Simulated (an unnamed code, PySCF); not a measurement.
**Yb(HCOO)3 in two programs**

Yb(HCOO)3 (singlet in the valence; each metal's 4f electrons, 13 of them, lie in its core potential, out of spins and levels), relaxed with PySCF 2.14.0, RKS PBE, Yb lcecp-1-SVP with ECP59, O def2-SVP, C def2-SVP, H def2-SVP; non-relativistic Hamiltonian with scalar-relativistic core potentials where named; density fitting; no spin-orbit coupling:

```xyz
13

Yb    0.0000    0.0000    0.0000
O     2.0026    0.2464    1.0841
O     2.0026   -0.2464   -1.0841
C     2.6289    0.0000    0.0000
H     3.7481    0.0000    0.0000
O    -1.2147    1.6111    1.0841
O    -0.7879    1.8575   -1.0841
C    -1.3145    2.2767    0.0000
H    -1.8741    3.2460    0.0000
O    -0.7879   -1.8575    1.0841
O    -1.2147   -1.6111   -1.0841
C    -1.3145   -2.2767    0.0000
H    -1.8741   -3.2460    0.0000
```

There the HOMO–LUMO gap is 5.27 eV. The 4f levels lie in the core potential and are missing.

The same geometry by the unnamed code (PBE, PAW with the 4f shell of lanthanides and the 5f shell of actinides in the valence, a periodic box with 9 Å of vacuum; gaps over both spins; site moments in spheres, but by Gaussian weights under spin-orbit coupling, so that the two can't be compared; unpaired electrons at the start: 1, along z under spin-orbit coupling; the open shells may stand above their lowest state):

| spin-orbit coupling | U on f (eV) | gap (eV) | spin moment on Yb1 (μB) | orbital moment of its f shell (μB) | largest force component (eV/Å) |
| --- | --- | --- | --- | --- | --- |
| without | 5 | 1.19 | 0.94 | – | 0.37 |

Task: What does the run without spin-orbit coupling and with U = 0 eV give?

Result: gap (eV): 0.15, spin moment on Yb1 (μB): 0.76, largest force component (eV/Å): 0.36. It took 54 s on 4 threads of Arm Neoverse V1, with other jobs on the host, peak memory 1.9 GiB.

Semilocal functionals tend to give orbital moments well under those of Hund's rules.

Without U the plane-wave gap ends on 4f levels, which the Gaussian run lacks; U moves filled and empty 4f levels apart, though the lowest empty ones can remain 4f.

The spin-orbit runs use fully relativistic datasets of their own, so changes of a few hundredths of an eV needn't come from the coupling.

An lcecp potential fixes the number of 4f electrons, so in runs with it no electron can move into or out of that shell.
